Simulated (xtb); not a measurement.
C2H9AsIn, doublet, geometry from GFN2-xTB (such geometries of metal compounds can be far from the true shape) (the spin is typed, not shown lowest); GFN2-xTB with ALPB(water) (xtb 6.7.1).

A correct input:

The xtb input:
```
$ xtb mol.xyz --gfn 2 --chrg 0 --uhf 1 --alpb water --json

# file mol.xyz
13

In     0.46581506     0.63236761     0.83416397
C      1.43220588     1.90914801    -0.92699419
H      2.51175934     1.80016603    -0.99892058
H      1.17388430     2.95382825    -0.76637615
H      0.95987535     1.54818635    -1.84037119
C     -1.79581228     1.06260652     1.43740412
H     -2.38062118     0.16573764     1.23697312
H     -2.11942563     1.86871400     0.78172941
H     -1.91442426     1.35899453     2.47684853
As    -0.55511001    -1.55873258    -1.24888177
H     -0.59948002    -2.48042141    -0.06744142
H      0.90486330    -1.85622007    -1.40340809
H     -0.86110018    -2.73734990    -2.14242889
```

It converges to -12.37852 Eh.

Edit:
```diff
-H     -1.91442426     1.35899453     2.47684853
+H    -1,91442426    1.35899453    2.47684853
```

Problem. What happens when this is run?

Solution. A coordinate of atom 9 has a decimal comma. The run ends without an error, but with the wrong result: -12.32808 Eh against -12.37852 Eh for the correct input (31.65 kcal/mol). Signs: gap 2.78 eV in place of 2.99 eV; gradient norm 0.098 Eh/bohr in place of 0.002 Eh/bohr.

Edit:
```diff
-$ xtb mol.xyz --gfn 2 --chrg 0 --uhf 1 --alpb water --json
+$ xtb mol.xyz --gfn 2 --chrg 0 --uhf 1 --alpb water --charge=0 --json
```

Problem. What does the program do after this edit?

Solution. An option is misspelt. The program ignores the option; the run is otherwise unchanged.

Edit:
```diff
-In     0.46581506     0.63236761     0.83416397
-C      1.43220588     1.90914801    -0.92699419
-H      2.51175934     1.80016603    -0.99892058
-H      1.17388430     2.95382825    -0.76637615
-H      0.95987535     1.54818635    -1.84037119
-C     -1.79581228     1.06260652     1.43740412
-H     -2.38062118     0.16573764     1.23697312
-H     -2.11942563     1.86871400     0.78172941
-H     -1.91442426     1.35899453     2.47684853
-As    -0.55511001    -1.55873258    -1.24888177
-H     -0.59948002    -2.48042141    -0.06744142
-H      0.90486330    -1.85622007    -1.40340809
-H     -0.86110018    -2.73734990    -2.14242889
+In    0.88026289    1.19500159    1.57634145
+C     2.70647687    3.60776687   -1.75176514
+H     4.74653724    3.40182078   -1.88768632
+H     2.21831983    5.58192641   -1.44824103
+H     1.81390153    2.92564819   -3.47779752
+C    -3.39359338    2.00803530    2.71630012
+H    -4.49872204    0.31319875    2.33754042
+H    -4.00513398    3.53135767    1.47725449
+H    -3.61773754    2.56812747    4.68056537
+As   -1.04900589   -2.94557768   -2.36004451
+H    -1.13285305   -4.68731714   -0.12744581
+H     1.70994382   -3.50774756   -2.65205693
+H    -1.62724351   -5.17284162   -4.04860384
```

Problem. What does the program do after this edit?

Solution. Coordinates in bohr were typed where the program reads ångström. The run ends without an error, but with the wrong result: -11.31010 Eh against -12.37852 Eh for the correct input (670.4 kcal/mol). Signs: gap 0.78 eV in place of 2.99 eV; gradient norm 0.159 Eh/bohr in place of 0.002 Eh/bohr.

Edit:
```diff
-$ xtb mol.xyz --gfn 2 --chrg 0 --uhf 1 --alpb water --json
+$ xtb mol.xyz --gfn 2 --chrg 0 --uhf 1 --json
 # file mol.xyz
-13
+12
```

Problem. What happens when this is run?

Solution. The first line of the XYZ file counts one atom too few, so the last atom, an H on As, is dropped. The command has also lost `--alpb water`, so the remaining 12 atoms are computed in the gas phase. The run ends without an error, but with the wrong result: -11.84969 Eh against -12.37852 Eh for the correct input (331.8 kcal/mol, nearly all of it from the missing H atom; the solvation term of the correct run is only -0.006 Eh). Signs: gap 0.50 eV in place of 2.99 eV; gradient norm 0.044 Eh/bohr in place of 0.002 Eh/bohr.
